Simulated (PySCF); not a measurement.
**Radial density of Po (polonium, neutral)**

UHF, [Xe] 4f14 5d10 6s1 6p5, 6s spin antiparallel (an excited configuration). Calculation: PySCF 2.14, in aug-cc-pwCVTZ-DK3; the spin-free X2C one-electron Hamiltonian (Gaussian nucleus).

| r (bohr) | 4πr²ρ (e/bohr) | 4πr²(ρα − ρβ) |
| --- | --- | --- |
| 0.0147 | 110.1 | 0.0008 |
| 0.0247 | 110.1 | 0.0009 |
| 0.0416 | 156.7 | -0.0141 |
| 0.0699 | 134.1 | 0.0057 |
| 0.118 | 145.9 | -0.0206 |
| 0.198 | 102.0 | -0.0011 |
| 0.333 | 103.2 | -0.0203 |
| 0.560 | 44.05 | -0.1043 |
| 0.942 | 24.39 | 0.0701 |
| 1.58 | 6.958 | -0.5269 |
| 2.66 | 2.569 | 0.0585 |
| 4.48 | 0.4480 | 0.1426 |
| 7.54 | 0.01095 | 0.0062 |

Densities and radii are taken from the X2C orbitals without a picture-change correction, which distorts them close to the nucleus.

Spin-orbit coupling, absent here, splits the open shell strongly. With the s spin flipped the determinant is a mixture of two multiplicities, not a spectroscopic state.
